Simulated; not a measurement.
Spin states of [BrSi]+, started from a rough xTB geometry. Each multiplicity (1, 3) was relaxed separately from this start (or a copy with other small noise):

```xyz
2

Si     0.0380    -0.0537    -1.0687
Br    -0.0380     0.0537     1.0687
```

Charge 1. Energies are electronic, without zero-point terms. Only these multiplicities were tried. The multiplicity alone is fixed; the spatial state is the one that the search reached.

### Question
What spin state does CAM-B3LYP/def2-TZVP (unrestricted) prefer here?

### Answer
Singlet < triplet. The singlet lies lowest; the triplet follows 80.9 kcal/mol above it.

```
state    ΔE (kcal/mol)  <S²>  point group     bonding  Hessian
-------  -------------  ----  -----------  ----------  -------
singlet            0.0  0.00          C∞v  same bonds  minimum
triplet           80.9  2.01          C∞v  same bonds  minimum
```

- singlet: Bond lengths (Å): Si1–Br2 2.103.
- triplet: Bonds (Å): Si1–Br2 2.161.
